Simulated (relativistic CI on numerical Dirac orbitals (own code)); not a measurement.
**What each ingredient does to the levels of Fm98+**

Base calculation: Dirac-Coulomb-Breit CI, orbitals from a KLI potential per configuration, model QED, unscaled Slater integrals.

Configuration list: 1s2, 1s 2s, 1s 2p, 1s 3s, 1s 3p, 1s 3d, 1s 4s, 1s 4p, 1s 4d, 1s 4f, 1s 5s, 1s 5p, 1s 5d, 1s 5f, 1s 5g, 1s 6s, 1s 6p, 1s 6d, 2s2. Levels of other configurations are missing.

Variants: (1) P86 correlation estimate; (2) QED terms removed; (3) one mean potential for all configurations. Shifts of the energy above 1s2 1S_0, in eV, for the lowest level and the first level of each name with at least 55 % of one term (blank where a level changes its place among those of its configuration and J or its character, or is not in the variant):

```
      Level    Base  Δ(1)  Δ(2)  Δ(3)
   1s2 1S_0       0     0     0     0
 1s 2s 3S_1  116856    +2  +281    -3
1s 2p 3P°_1  116997    +2  +333    -4
1s 2p 3P°_0  117160    +2  +333    -4
 1s 2s 1S_0  117183    +2  +280    -1
1s 2p 3P°_2  123631    +2  +335    -3
1s 2p 1P°_1  123701    +2  +335    -3
 1s 3s 3S_1  140629    +3  +331    -3
1s 3p 3P°_1  140662    +3  +346    -4
1s 3p 3P°_0  140703    +3  +346    -4
 1s 3s 1S_0  140714    +3  +330    -3
1s 3p 3P°_2  142642    +3  +346    -3
 1s 3d 3D_2  142648    +3  +350    -4
 1s 3d 3D_1  142659    +3  +350    -4
```

At this charge energies of transitions that change n are usually good to better than 1 %, and those within a shell (Δn = 0) to a few per cent.

Ionisation energy from the two ground configurations alone: base 158161 eV; QED terms removed 158513 eV. The NIST ASD value (theoretical) is 158171 eV.

LS names give the leading component of a level, which can be under half, so a name can repeat, a term be missing and a line seem to break the LS rules.

Time and hardware: 4 timed runs behind this needed 0.27 to 1.9 s of wall time each, on one thread (processor not recorded).
